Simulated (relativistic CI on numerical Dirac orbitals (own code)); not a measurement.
Energy levels of Po26+

Calculated at this level of theory: Dirac-Coulomb-Breit CI, orbitals from a KLI potential per configuration, model QED (radiative potential, 1s self-energy scaled to tabulated hydrogen-like ionisation energies), unscaled Slater integrals (own radial code, finite nucleus).

CI space (outside the closed core [Ar] 3d10): 4s2 4p6 4d10 4f12, 4s2 4p6 4d10 4f11 5s, 4s2 4p6 4d10 4f10 5s2, 4s2 4p6 4d9 4f13, 4s2 4p6 4d10 4f11 5p, 4s2 4p6 4d10 4f10 5s 5p, 4s2 4p6 4d8 4f14, 4s2 4p5 4d10 4f13, 4s2 4p6 4d9 4f12 5s, 4s2 4p6 4d10 4f11 5f, 4s2 4p6 4d10 4f11 6s, 4s2 4p6 4d10 4f11 6p, 4s 4p6 4d10 4f13, 4s2 4p4 4d10 4f14, 4s2 4p5 4d9 4f14, 4p6 4d10 4f14. Levels of other configurations are missing.

The lowest level is 4s2 4p6 4d10 4f12 3H_6, with 97 % of that term; Hund's rules for 4s2 4p6 4d10 4f12 give 3H with J = 6, in agreement.

```csv
No.,Configuration,Term,J,E (eV),%,Next component (%),Landé g
1,4s2 4p6 4d10 4f12,3H,6,0.000,97,3 1I,1.159
2,4s2 4p6 4d10 4f12,3F,4,1.361,60,35 1G,1.137
3,4s2 4p6 4d10 4f12,1D,2,5.497,48,39 3F,0.936
4,4s2 4p6 4d10 4f12,3H,5,5.810,100,,1.030
5,4s2 4p6 4d10 4f12,3F,4,7.226,35,34 3H,1.015
6,4s2 4p6 4d10 4f12,3F,3,7.674,100,,1.080
7,4s2 4p6 4d10 4f12,3P,2,11.699,54,42 3F,1.128
8,4s2 4p6 4d10 4f12,3P,0,12.254,79,21 1S,
9,4s2 4p6 4d10 4f12,3H,4,12.769,61,34 1G,0.887
10,4s2 4p6 4d10 4f12,1I,6,13.534,97,3 3H,1.001
11,4s2 4p6 4d10 4f12,3P,1,14.622,100,,1.497
12,4s2 4p6 4d10 4f12,1D,2,17.392,48,32 3P,1.092
13,4s2 4p6 4d10 4f12,1S,0,27.590,78,21 3P,
14,4s2 4p6 4d10 4f11 5s,5I°,8,87.147,91,9 3K°,1.235
15,4s2 4p6 4d10 4f11 5s,3I°,7,88.963,50,39 5I°,1.138
16,4s2 4p6 4d10 4f11 5s,5F°,5,91.618,43,39 3G°,1.247
17,4s2 4p6 4d10 4f11 5s,3H°,6,92.344,46,30 5I°,1.167
18,4s2 4p6 4d10 4f11 5s,3H°,4,92.528,23,23 3G°,1.010
19,4s2 4p6 4d10 4f11 5s,3H°,5,93.227,28,23 5I°,1.019
20,4s2 4p6 4d10 4f11 5s,5I°,7,93.409,57,39 3I°,1.154
21,4s2 4p6 4d10 4f11 5s,5I°,6,94.049,42,38 3I°,1.075
22,4s2 4p6 4d10 4f11 5s,3P°,2,94.093,35,34 5S°,1.538
23,4s2 4p6 4d10 4f11 5s,3D°,1,94.777,38,18 1P°,0.865
24,4s2 4p6 4d10 4f11 5s,5I°,4,96.602,33,32 5F°,0.960
25,4s2 4p6 4d10 4f11 5s,5F°,5,96.919,30,23 1H°,1.102
26,4s2 4p6 4d10 4f11 5s,5F°,3,97.085,53,38 3D°,1.271
27,4s2 4p6 4d10 4f11 5s,5F°,2,97.542,43,26 3D°,1.129
28,4s2 4p6 4d10 4f11 5s,5G°,6,97.598,47,34 3I°,1.182
29,4s2 4p6 4d10 4f11 5s,5F°,4,98.037,45,31 3F°,1.211
30,4s2 4p6 4d10 4f11 5s,5G°,5,98.231,26,25 5I°,1.052
31,4s2 4p6 4d10 4f11 5s,3F°,3,98.945,42,27 3G°,1.047
32,4s2 4p6 4d10 4f11 5s,5S°,2,99.032,34,25 1D°,1.288
33,4s2 4p6 4d10 4f11 5s,3K°,8,99.150,79,9 5I°,1.118
34,4s2 4p6 4d10 4f11 5s,5G°,4,99.395,36,23 3F°,1.153
35,4s2 4p6 4d10 4f11 5s,3S°,1,99.432,44,35 5F°,1.059
36,4s2 4p6 4d10 4f11 5s,3G°,3,99.728,28,27 5G°,0.971
37,4s2 4p6 4d10 4f11 5s,3K°,7,99.802,49,25 1K°,1.004
38,4s2 4p6 4d10 4f11 5s,5G°,5,99.840,41,25 3G°,1.198
39,4s2 4p6 4d10 4f11 5s,3G°,4,101.218,32,28 3F°,1.119
40,4s2 4p6 4d10 4f11 5s,3H°,6,101.475,47,23 3I°,1.128
41,4s2 4p6 4d10 4f11 5s,3D°,3,101.898,41,28 5D°,1.304
42,4s2 4p6 4d10 4f11 5s,3P°,0,101.982,84,16 5D°,
43,4s2 4p6 4d10 4f11 5s,3G°,5,102.180,31,30 3H°,1.049
44,4s2 4p6 4d10 4f11 5s,3K°,6,102.429,60,27 3I°,0.920
45,4s2 4p6 4d10 4f11 5s,3P°,1,102.450,55,21 1P°,1.363
```

Energies count from the lowest computed level; ° marks odd parity.

The mean weight of the leading LS term, summed over parents, in these 45 levels is 53 %, and that of the leading jj configuration (from the same eigenvectors) 82 %, so the LS labels are nominal.

At this charge transitions that keep the count of f electrons are usually good to a few per cent. Terms inside the open d or f shell come out too wide with unscaled integrals, by 10 to 20 % near the neutral atom and by less at high charge. Levels that differ in their count of f electrons can be misplaced by several ten thousand cm⁻¹, since the correlation energy of f electrons is missing or only estimated; rates across such gaps can be off by orders of magnitude.

LS names give the leading component of a level, which can be under half, so a name can repeat, a term be missing and a line seem to break the LS rules.

Cost: the run behind this needed 4.9 s (wall time) on one thread (processor not recorded).
